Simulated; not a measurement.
Reactions of `SBCl`.

Isolated molecules relaxed with PBE0-D4/def2-TZVP; ΔE leaves out vibrations. CBS: MP2 limit from def2 TZ/QZ plus the TZ coupled-cluster correction, frozen cores. Small cases extrapolate CCSD(T) itself. DFT in def2-TZVPP. Open shells (•) are unrestricted, without spin–orbit coupling. For Se outer-core shells are correlated without core-valence functions, which leaves a few kJ/mol of doubt a bond. Scalar relativity is left out up to krypton. One conformer a species, not always the lowest.

```json
{"reaction": "`SBCl` + `CC(=O)O` → `CC(=O)OBCl` + H₂S", "CCSD(T)/CBS(def2) (eV)": "?"}
{"reaction": "`SBCl` + `C[Se][AlH2]` → `C[Se][AlH][BH]S` + HCl", "CCSD(T)/CBS(def2) (eV)": "?"}
{"reaction": "`SBCl` + HCl → `ClBCl` + H₂S", "CCSD(T)/CBS(def2) (eV)": "-0.05"}
{"reaction": "`SBCl` + `CCO` → `CCOBCl` + H₂S", "CCSD(T)/CBS(def2) (eV)": "-0.68"}
{"reaction": "`SBCl` + H₂O → `OBCl` + H₂S", "CCSD(T)/CBS(def2) (eV)": "-0.62"}
{"reaction": "`SBCl` + `[OH]`• → `S[B]Cl`• + H₂O", "CCSD(T)/CBS(def2) (eV)": "-0.75"}
```

Task: Fill in the missing values. (Estimate.)

Result: Computed: `SBCl` + `CC(=O)O` → `CC(=O)OBCl` + H₂S: -0.22 eV; `SBCl` + `C[Se][AlH2]` → `C[Se][AlH][BH]S` + HCl: +0.98 eV.

Largest T1 diagnostic: 0.016, for `S[B]Cl`•.

Extrapolated directly: `SBCl` + HCl → `ClBCl` + H₂S; `SBCl` + H₂O → `OBCl` + H₂S.

Wall times of runs on species here (2 to 11 atoms): PBE0-D4/def2-TZVPP single point (14 runs), 0.2 to 4.9 s each; PBE0-D4/def2-TZVP vibrational analysis (13 runs), 0.8 s to 2.2 min each. They ran on 2 to 4 threads of various AMD EPYC and Intel Xeon processors (where recorded). Some hosts were shared, so the times are rough. The program was a development build.
